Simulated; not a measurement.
Input (RI-MP2/def2-TZVPP): A basis named .json is the Basis Set Exchange file of that set.

Input:
```yaml
crystal:
  periodic: [false, false, false]
  atoms:
    - {symbol: C, position_ang: [-1.09455218, -0.09114862, -0.01737528]}
    - {symbol: Si, position_ang: [0.61143944, -0.03857235, 0.00849089]}
    - {symbol: H, position_ang: [-1.66910789, 0.83060455, -0.01332855]}
    - {symbol: H, position_ang: [-1.66876893, -1.00704325, -0.03827929]}
    - {symbol: H, position_ang: [1.34503774, 1.26334325, 0.03698700]}
basis:
  gaussian:
    orbitals: def2-TZVPP
    fitting: {mean_field: def2-universal-jkfit, correlation: def2-TZVPP-RIFIT.json}
magnetization: {spin_polarized: true, initial_magnetization: 1}
correlation: {method: mp2, electrons: outside_noble_gas}
```

Output:

```
WARN dft: RAYON_NUM_THREADS=1 ignored (pool sized by the plan → 1); use --threads N
Functional definition: HF
integrals: 0.03 GiB planned
257 factors; integrals over basis functions are off by at most 1.1e0 eV
289 factors; integrals over basis functions are off by at most 7.1e-1 eV
mean field: 0.17 GiB planned
mean field evaluation 1: about -8934.6320 eV, gradient 2.3e1 eV
mean field evaluation 2: about -8936.5957 eV, gradient 1.5e1 eV
mean field evaluation 4: about -8938.0009 eV, gradient 8.1e-1 eV
mean field evaluation 8: about -8937.9941 eV, gradient 4.6e-1 eV
mean field evaluation 16: about -8936.8633 eV, gradient 4.0e0 eV
mean field evaluation 32: about -8936.0271 eV, gradient 7.2e0 eV
mean field evaluation 64: about -8937.2472 eV, gradient 7.9e-3 eV
mean field -8938.23242096 eV, -328.4739829188 hartree, gradient 2.0e-6 eV, S^2 1.185806; 9 other end points of the search recorded, 0 dependent functions left out
6 core orbitals not correlated
reference -8938.23242096 eV, -328.4739829188 hartree; 6, 5 occupied and 103, 104 virtual orbitals, 289 factors
second order -6.69764458 eV of doubles, -0.00000000 eV of singles
Total energy: -8944.93006554 eV, -328.7201168173 hartree
```

The determinant is spin-contaminated: <S^2> is 1.19 against 0.75 for a pure state.
